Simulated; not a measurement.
Species: Th. Configuration: [Rn] 6d2 7s2.

Method: Dirac Kohn-Sham, exchange-only PBE, spin-unpolarised, spherical densities, point nucleus; open shells are shared between the two j in proportion to 2j + 1; computed with a radial shooting solver on a logarithmic mesh with Libxc functionals.

Energy parts (eV):
| part | energy |
|---|---|
| total | -721945.29 |
| kinetic | 875909.69 |
| electron-nucleus | -1855600.06 |
| Hartree | 270097.87 |
| exchange | -12352.79 |

Orbitals (lengths in bohr, moments of r in powers of bohr; r(max) is where P^2 peaks):
| orbital | occ. | eigenvalue (eV) | r(max) | <1/r> |
|---|---|---|---|---|
| 1s1/2 | 2 | -109817.5 | 0.008434 | 118.3 |
| 2s1/2 | 2 | -20339.82 | 0.05016 | 29.75 |
| 2p1/2 | 2 | -19594.21 | 0.03601 | 29.64 |
| 2p3/2 | 4 | -16159.18 | 0.04469 | 22.21 |
| 3s1/2 | 2 | -5095.341 | 0.1414 | 10.84 |
| 3p1/2 | 2 | -4757.810 | 0.1311 | 10.74 |
| 3p3/2 | 4 | -3971.024 | 0.1484 | 8.775 |
| 3d3/2 | 4 | -3434.226 | 0.1144 | 8.678 |
| 3d5/2 | 6 | -3272.869 | 0.1190 | 8.274 |
| 4s1/2 | 2 | -1279.664 | 0.3154 | 4.639 |
| 4p1/2 | 2 | -1128.886 | 0.3116 | 4.525 |
| 4p3/2 | 4 | -926.1013 | 0.3455 | 3.850 |
| 4d3/2 | 4 | -685.2651 | 0.3337 | 3.667 |
| 4d5/2 | 6 | -647.7849 | 0.3436 | 3.525 |
| 4f5/2 | 6 | -331.8796 | 0.2942 | 3.248 |
| 4f7/2 | 8 | -322.3256 | 0.2985 | 3.194 |
| 5s1/2 | 2 | -280.7895 | 0.6607 | 2.037 |
| 5p1/2 | 2 | -223.4694 | 0.6820 | 1.924 |
| 5p3/2 | 4 | -177.0020 | 0.7539 | 1.677 |
| 5d3/2 | 4 | -93.3735 | 0.8218 | 1.452 |
| 5d5/2 | 6 | -86.5446 | 0.8458 | 1.400 |
| 6s1/2 | 2 | -44.7200 | 1.415 | 0.8639 |
| 6p1/2 | 2 | -28.2429 | 1.547 | 0.7639 |
| 6p3/2 | 4 | -20.4266 | 1.735 | 0.6623 |
| 7s1/2 | 2 | -3.7650 | 3.545 | 0.3029 |
| 6d3/2 | 0.8 | -2.6382 | 2.388 | 0.4166 |
| 6d5/2 | 1.2 | -2.1390 | 2.502 | 0.3914 |

The highest occupied level is 6d5/2 at -2.139 eV. Summed over all electrons, <r^2> = 114.7 bohr^2, which gives a Langevin (diamagnetic) susceptibility term of -90.8 x 10^-6 cm^3/mol.

Timing: the run behind this needed 0.21 s (wall time) on one thread (processor not recorded).
